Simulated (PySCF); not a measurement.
B(H)3(PH3) anion (BH6P), SMILES B.P (of its parts, which are bonded in the computed structure), charge -1, multiplicity 2. Atoms are numbered in the order given.

```xyz
8

B     -1.3819     0.0318     0.0000
H     -1.7362     0.6182     1.0204
H     -1.7746    -1.1387     0.0000
H     -1.7362     0.6182    -1.0204
P      0.6143    -0.0729     0.0000
H      0.9140    -0.2134     1.5357
H      0.9140    -0.2134    -1.5357
H      1.1139     1.2635     0.0000
```
Charge -1, spin multiplicity 2.

Coordinates come from a B3LYP-D3(BJ)/def2-SVPD optimisation. The multiplicity is an assumed one; other spin states were not compared. The isomer is the one that the SMILES or the coordinates give; other isomers of the formula were not compared.

Method: PBE/pcH-1 in PySCF.

Unrestricted Kohn–Sham, ⟨S²⟩ = 0.754. Hyperfine tensors hold the contact and dipolar terms, without spin-orbit corrections.

Computed hyperfine couplings:
```tsv
nucleus	A(iso) (MHz)	A(iso) (G)	dipolar principal values (MHz)
11B no. 1	-6.1	-2.2	-1.3, -0.1, 1.4
1H no. 2	4.5	1.6	-2.5, -0.3, 2.7
1H no. 3	15.3	5.5	-2.4, -1.2, 3.6
1H no. 4	4.5	1.6	-2.5, -0.3, 2.7
31P no. 5	1592.5	568.2	-132.6, -51.3, 184.0
1H no. 6	413.4	147.5	-4.1, -0.9, 5.0
1H no. 7	413.4	147.5	-4.1, -0.9, 5.0
1H no. 8	-24.2	-8.6	-7.8, -2.6, 10.3
```

### Question
And the g tensor (effective nuclear charges for spin-orbit coupling, GIAO)? (Estimate from the structure and the level; the computed values follow.)

### Answer
principal values 2.0019, 2.0039, 2.0048; isotropic 2.0035.
